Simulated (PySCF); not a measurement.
From one molecule to another.

First species: C₃H₁₄AlGeNO.
SMILES: `C[N+](C)(C)[AlH2-][O][GeH3]`

Second species: Zr(1,3-C5H3Me2)Cl3, C₇H₉Cl₃Zr (singlet state).
Geometry (PBE0-D3(BJ)/def2-SVP, Å), atoms numbered from 1 in this order:
```
atom  x, y, z in Å
Zr1    0.2361    0.2859   -1.5855
C2     2.0271   -1.6248    0.7301
C3     0.9622   -0.5812    0.6368
C4    -0.4371   -0.8055    0.5376
C5    -1.1130    0.4445    0.4961
C6    -2.5896    0.6545    0.4052
C7    -0.1157    1.4530    0.5662
C8     1.1523    0.8265    0.6493
H9     2.9666   -1.2778    0.2787
H10    2.2262   -1.8703    1.7858
H11    1.7257   -2.5532    0.2244
H12   -0.9175   -1.7823    0.4861
H13   -3.0284    0.7167    1.4143
H14   -2.8285    1.5870   -0.1248
H15   -3.0805   -0.1763   -0.1212
H16   -0.3004    2.5263    0.5345
H17    2.1165    1.3329    0.6894
Cl18   2.4719    0.2794   -2.3477
Cl19  -0.8079    2.1616   -2.5681
Cl20  -0.8034   -1.5827   -2.5879
```

Levels: B3LYP/def2-SVPD for HOMO energy, LUMO energy, HOMO–LUMO gap and static isotropic polarisability; TDDFT B3LYP/def2-SVPD for lowest singlet excitation; TDA B3LYP/def2-SVPD for lowest triplet excitation (Tamm–Dancoff). Geometries: PBE0-D3(BJ)/def2-SVP. Each species is one conformer at its optimised geometry, gas phase (atoms past krypton carry core potentials, spin–orbit coupling is left out). Electronic properties by PySCF.

The conformers computed, where there is a choice (atom-mapped SMILES and torsion angles):
- `[CH3:1][N+:2]([CH3:3])([CH3:4])[AlH2-:5][O:6][GeH3:7]`: C1–N2–Al5–O6 59°, N2–Al5–O6–Ge7 -179°

(1) Which of the two has the higher HOMO energy, and by how much?

(2) Which has the higher LUMO energy?

(3) Which of the two has the higher T1 energy, and by how much?

(4) Which has the higher HOMO–LUMO gap?

(5) Which of the two has the higher S1 energy, and by how much?

(6) Which has the higher static isotropic polarisability?

Results:

(1) The first: -6.83 eV against -7.32 eV, a difference of 0.49 eV.

(2) The first: -0.03 eV against -2.19 eV, a difference of 2.16 eV.

(3) The first: 5.78 eV against 3.79 eV, a difference of 1.99 eV.

(4) The first: 6.80 eV against 5.13 eV, a difference of 1.67 eV.

(5) The first: 6.02 eV against 4.12 eV, a difference of 1.90 eV.

(6) The second: 158.2 au against 109.9 au, a difference of 48.3 au.

On the first: The polarisability is 16.28 Å³ as a volume (1 au = 0.148185 Å³), or 1.19 au for each of the 92 electrons. S1 lies 0.78 eV below the HOMO–LUMO gap; its leading configuration is HOMO→LUMO, weight 0.53, beside HOMO→LUMO+1, weight 0.43. Relativistic effects, spin–orbit coupling among them, are left out although an element past zinc is present.

On the second: In wavenumbers S1 is 33200 cm⁻¹ (1 eV = 8065.54 cm⁻¹). S1 lies 1.01 eV below the HOMO–LUMO gap. Atoms past krypton carry effective core potentials; spin–orbit coupling is left out.

Of two timed runs behind this (TDDFT B3LYP/def2-SVPD; inputs of 20 to 21 atoms), the shorter needed 5.4 min of wall time and the longer 14 min, on one thread of Arm Neoverse N1. The hosts were shared with other jobs.
